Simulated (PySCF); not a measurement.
The same groups moved round the core (azulene methoxy). Isolated molecules, 0 K electronic values unless said otherwise. One relaxed conformer stands for each flexible species; it need not be the lowest. Strings in code marks are SMILES.

The T1 excitation (TDA) from two functionals at the same geometries (PBE0-D4/def2-SVP), both in PySCF: PBE-D3(BJ)/def2-TZVP and PBE0-D4/def2-TZVP. Excitations are Tamm–Dancoff values on a coarser integration grid. The basis has no diffuse functions, so Rydberg states are missing or too high.

```csv
species,PBE-D3(BJ)/def2-TZVP (eV)
`COc1cc2cccccc-2c1` (C–O–C–C torsion 0°),2.21
`c1c(ccc2-c(ccc2)c1)OC` (C–O–C–C torsion 0°),2.16
`COc1cccc2cccc-2c1` (C–O–C–C torsion 180°),1.62
```

Question: What does PBE0-D4/def2-TZVP give for each?

Answer: 
- `COc1cc2cccccc-2c1` (C–O–C–C torsion 0°): 2.26
- `c1c(ccc2-c(ccc2)c1)OC` (C–O–C–C torsion 0°): 2.26
- `COc1cccc2cccc-2c1` (C–O–C–C torsion 180°): 1.70
Over these rows, drawn at random from the members with no instability flagged (it was tested for open shells, ions and some series alone), PBE minus PBE0-D4: mean -0.08 eV, from -0.10 eV to -0.05 eV.
